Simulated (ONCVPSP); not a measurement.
# Pseudopotential generation for thorium (Th): ONCV, LDA (Perdew-Zunger), scalar-relativistic.

Th, optimised norm-conserving Vanderbilt (ONCV), made with ONCVPSP 4.0.1 (LDA (Perdew-Zunger), scalar-relativistic). Core [Xe] 4f14 5d10, reference 6s2 6p6 6d2 7s2. Waves: 6s+7s: rc 2.35 bohr, ncon 3, nbas 6, qcut 3.8 1/bohr, 2 projectors; 6p: rc 2.05 bohr, ncon 3, nbas 6, qcut 4 1/bohr, 2 projectors, debl 2.2 Ha; 6d: rc 2.90 bohr, ncon 4, nbas 7, qcut 3.5 1/bohr, 3 projectors, debl 2.8 Ha; f scattering state at 0.17 Ha: rc 2.35 bohr, ncon 3, nbas 7, qcut 5.2 1/bohr, 3 projectors, debl 3.3 Ha. Local part: polynomial inside 2.05 bohr (lpopt 5, dvloc0 3 Ha). Core correction: Teter function, fcfact 2.25, rcfact 1.7.

In the f channel the program set the typed energies aside and used -0.147, 3.153, 6.453 Ha.

All-electron outer shells of the reference configuration (LDA (Perdew-Zunger), scalar-relativistic, ld1.x):

```csv
shell,level (eV),outermost node (bohr),outermost maximum (bohr)
6s,-46.16,0.81,1.40
6p,-23.48,0.92,1.67
7s,-4.57,1.82,3.49
6d,-3.21,1.13,2.43
```

What the tests gave:

- Cutoffs needed: 14 Ha and 32 Ha (the cutoffs (Ha) at which the residual kinetic energy of the hardest occupied pseudo-wave falls to 1 and 0.1 mHa per electron) The cutoffs count occupied waves only; projector 2 of the f channel, the hardest unoccupied one, needs 65 Ha at the loose tolerance.
- Ghost test: no bound ghost flagged; no localised positive-energy state flagged
- Largest excitation error: -33 meV (all-electron minus pseudo) for 6s2 6p6 6d1 7s0, out of 4 test configurations
- rms error of d²Exc/dni dnj: 5.31 mHa without and 0.85 mHa with the model core

Generation and tests took about 5.5 s on one core of a shared server CPU.
